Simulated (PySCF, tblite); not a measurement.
Isomers of C7H8NP. Computed values, GFN2-xTB/tblite, gas phase, harmonic and unscaled. Against measured fundamentals such values can be off by several per cent, at times by over 20. Modes of hydrogen on phosphorus can be 10 to 20 % off. One conformer each.

Electronic energies: PBE0/pcSseg-1 single points on the GFN2-xTB geometries (PySCF, gas phase).

```json
{"SMILES": "C=Cc1nccpc1C", "electronic energy, lowest = 0 (kJ/mol)": "0.0"}
{"SMILES": "C=CPc1cccnc1", "electronic energy, lowest = 0 (kJ/mol)": "18.3"}
{"SMILES": "c1cnc(C2CC2)pc1", "electronic energy, lowest = 0 (kJ/mol)": "24.0"}
{"SMILES": "C#Cc1cn(CC)cp1", "electronic energy, lowest = 0 (kJ/mol)": "91.5"}
{"SMILES": "C/C=P\\c1ccccn1", "electronic energy, lowest = 0 (kJ/mol)": "1.0"}
```

Q: How do GFN2-xTB zero-point energies change the relative energies?

A: 
```json
{"SMILES": "C=Cc1nccpc1C", "ZPE (kJ/mol)": "338.9", "of it from modes above 1550 cm⁻¹": "155.9", "electronic (kJ/mol)": "0.0", "with ZPE, lowest = 0 (kJ/mol)": "0.0", "lowest mode (cm⁻¹)": "29", "rings": "1"}
{"SMILES": "C/C=P\\c1ccccn1", "ZPE (kJ/mol)": "339.6", "of it from modes above 1550 cm⁻¹": "164.1", "electronic (kJ/mol)": "1.0", "with ZPE, lowest = 0 (kJ/mol)": "1.7", "lowest mode (cm⁻¹)": "31", "rings": "1"}
{"SMILES": "C=CPc1cccnc1", "ZPE (kJ/mol)": "332.2", "of it from modes above 1550 cm⁻¹": "170.5", "electronic (kJ/mol)": "18.3", "with ZPE, lowest = 0 (kJ/mol)": "11.7", "lowest mode (cm⁻¹)": "29", "rings": "1"}
{"SMILES": "c1cnc(C2CC2)pc1", "ZPE (kJ/mol)": "343.9", "of it from modes above 1550 cm⁻¹": "146.6", "electronic (kJ/mol)": "24.0", "with ZPE, lowest = 0 (kJ/mol)": "29.0", "lowest mode (cm⁻¹)": "60", "rings": "2"}
{"SMILES": "C#Cc1cn(CC)cp1", "ZPE (kJ/mol)": "339.6", "of it from modes above 1550 cm⁻¹": "161.2", "electronic (kJ/mol)": "91.5", "with ZPE, lowest = 0 (kJ/mol)": "92.3", "lowest mode (cm⁻¹)": "42", "rings": "1"}
```

The zero-point energies span 11.7 kJ/mol, from `C=CPc1cccnc1` to `c1cnc(C2CC2)pc1`. The order is unchanged.

Q: And how do the electronic energies of GFN2-xTB itself compare?

A: `C=Cc1nccpc1C` 20.4; `C/C=P\c1ccccn1` 13.4; `C=CPc1cccnc1` 29.0; `c1cnc(C2CC2)pc1` 0.0; `C#Cc1cn(CC)cp1` 50.0 kJ/mol, lowest = 0. Against the energies above, taken from the same isomer `C=Cc1nccpc1C`, the largest difference is 61.9 kJ/mol.

Q: What do entropy and thermal enthalpy add at 298.15 K and 1 bar (rigid rotor, harmonic oscillator, one conformer each)?

A: 
```csv
SMILES,point group,symmetry number,S (J/(mol K)),H − H(0) (kJ/mol),ZPE + H − H(0) − TS (kJ/mol)
C=Cc1nccpc1C,Cs,1,396.7,26.38,247.0
C/C=P\c1ccccn1,C1,1,399.4,26.38,246.9
C=CPc1cccnc1,C1,1,401.4,26.22,238.8
c1cnc(C2CC2)pc1,Cs,1,374.3,23.77,256.1
C#Cc1cn(CC)cp1,C1,1,403.4,27.51,246.8
```

Wall-clock times with 17 atoms in the input, where recorded: PBE0/pcSseg-1 NMR shielding in PySCF (5 runs), 29 s to 2.2 min each. They ran on one thread of Arm Neoverse V2 (where recorded). Some hosts were shared with other jobs.
